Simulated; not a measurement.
Reactions of BH3OSSi, SMILES `S[SiH]1BO1`.

Gas-phase electronic energies from the program, PBE0-D4/def2-TZVP geometries. CCSD(T)/CBS is the MP2 limit (def2-TZVPP, def2-QZVPP) plus CCSD(T) − MP2 in def2-TZVPP, frozen cores. This one scheme is used for every species. def2 core potentials past Kr. For Ge, Sn outer-core shells are correlated without core-valence functions, which leaves a few kJ/mol of doubt a bond. Scalar relativity is left out up to krypton. One conformer a species, not always the lowest. Close contacts that the SMILES don't draw, and that count in the energies: S···Al 2.53 Å in `F[SiH]([AlH2])S`.

Q: Order these by ΔE at CCSD(T)/CBS, lowest first. (Best estimate.)
A. `S[SiH]1BO1` + `F[SiH]([AlH2])[GeH3]` → `[GeH3][SiH]1BO1` + `F[SiH]([AlH2])S`
B. `S[SiH]1BO1` + `C[O][SnH]([Cl])[Cl]` → `B1O[SiH2]1` + `C[O][Sn]([SH])([Cl])[Cl]`
C. `S[SiH]1BO1` + `NC(O)S[SiH3]` → `[SiH3][SiH]1BO1` + `NC(O)SS`
D. `S[SiH]1BO1` + CH₃OH → `OC[SiH]1BO1` + H₂S
E. `S[SiH]1BO1` + `BS[SiH3]` → `B[SiH]1BO1` + `[SiH3]SS`

A: A (-8.6 kJ/mol), B (+5.1 kJ/mol), D (+80.5 kJ/mol), C (+142.4 kJ/mol), E (+206.4 kJ/mol).

Largest T1 diagnostic: 0.021, for `B[SiH]1BO1`.

Wall times of runs on species here: PBE0-D4/def2-TZVP vibrational analysis (13 runs), 2.9 s to 6.7 min each. They ran on 2 to 4 threads of various AMD EPYC, Arm Neoverse and Intel Xeon processors (where recorded). Some shared hosts; development build.
